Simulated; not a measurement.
Reactions of F$_{2}$H$_{4}$O$_{2}$Si$_{2}$, SMILES `O[Si](F)(F)O[SiH3]`.

Computed with an electronic-structure code on PBE0-D4/def2-TZVP structures; ΔE is electronic, products minus reactants. CCSD(T)/CBS adds triple-zeta CCSD(T) − MP2 to the extrapolated MP2 energy (def2 sets, frozen cores). This one scheme is used for every species. One conformer a species, not always the lowest.

(1) Order these by ΔE at CCSD(T)/CBS, lowest first. (Estimate.)
A. `O[Si](F)(F)O[SiH3]` + `[CH3][AlH][Cl]` → `O[SiH](F)F` + `[CH3][Al]([Cl])[O][SiH3]`
B. `O[Si](F)(F)O[SiH3]` → `O[Si](O)(F)[SiH2]F`
C. `O[Si](F)(F)O[SiH3]` → F₂ + `O[Si]O[SiH3]`
D. `O[Si](F)(F)O[SiH3]` + `CNCO` → `OCN[SiH3]` + `CO[Si](O)(F)F`
E. `O[Si](F)(F)O[SiH3]` + `CC(C)BCl` → `F[Si](F)(Cl)O[SiH3]` + `CC(C)BO`
F. `O[Si](F)(F)O[SiH3]` → `O[SiH](F)O[SiH2]F`

Largest T1 diagnostic: 0.014, for `O[Si]O[SiH3]`.

## Answers

(1) A (-35.4 kJ/mol), E (-18.5 kJ/mol), F (+0.7 kJ/mol), D (+83.8 kJ/mol), B (+152.5 kJ/mol), C (+1006.7 kJ/mol).

Wall-clock times of runs on species here: PBE0-D4/def2-TZVP vibrational analysis (14 runs), 1.4 s to 4.1 min each. They ran on 2 to 4 threads of various AMD EPYC, Arm Neoverse and Intel Xeon processors (where recorded). Some shared hosts; development build.
